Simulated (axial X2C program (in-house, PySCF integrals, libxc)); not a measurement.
**Working with the constants of SgF⁺**

A bond curve at the PBE0 level, non-relativistic, was computed with an in-house all-electron X2C program for linear molecules (integrals from PySCF) (basis Sg dyall-v2z [11s10p9d6f], F dyall-v2z [5s4p1d] (cores contracted in-house)) for the state M_S = 2, Λ = 0 (beyond evenly filled blocks: π+α, π-α, δ+α, δ-α). Its fit gives Re = 1.9624 Å, ωe = 660.6 cm⁻¹, ωexe = 2.56 cm⁻¹ and αe = 1.269e-03 cm⁻¹; the masses are 269.0000 and 18.9984 u. The Hamiltonian is X2C with the speed of light multiplied by 100, the non-relativistic limit, so these are model numbers and not those of the real molecule.

Find the reduced mass, Be and the force constant.

From the PBE0 values: μ = 17.7451 u. Be = 16.8576/(μ Re²) = 0.2467 cm⁻¹. k = 5.8918×10⁻⁷ μ ωe² = 4.56 mdyn/Å.

Estimate De from a Morse curve and compare with the computed well depth of 3.232 eV to Sg+ + F.

De(Morse) = ωe²/(4ωexe) = 5.284 eV against 3.232 eV computed, a ratio of 1.63. The extrapolation overshoots: the well softens faster than a Morse curve, or the lowest atomic limit lies below the one to which the curve heads.

Estimate the centrifugal constant by the Kratzer relation.

D = 4Be³/ωe² = 1.38e-07 cm⁻¹.

A Morse curve ties αe to the other constants (Pekeris). How well does that hold?

αe(Morse) = 6Be²/ωe × (√(ωexe/Be) − 1) = 1.228e-03 cm⁻¹; the PBE0 curve gives 1.269e-03 cm⁻¹, a ratio of 0.97.

Where do the fundamental and the first overtone lie?

ν(1←0) = ωe − 2ωexe = 655.5 cm⁻¹; ν(2←0) = 2ωe − 6ωexe = 1305.8 cm⁻¹.

One determinant describes the state; a PBE0 search over occupations chose it and may have missed a lower one. Dissociation energies refer to the lowest single-determinant-based atoms at the same level and basis.

Time and hardware: the calculation behind this (2 atoms in its input) needed 7.1 s of wall time on one thread of Arm Neoverse N1. The host was shared with other jobs.
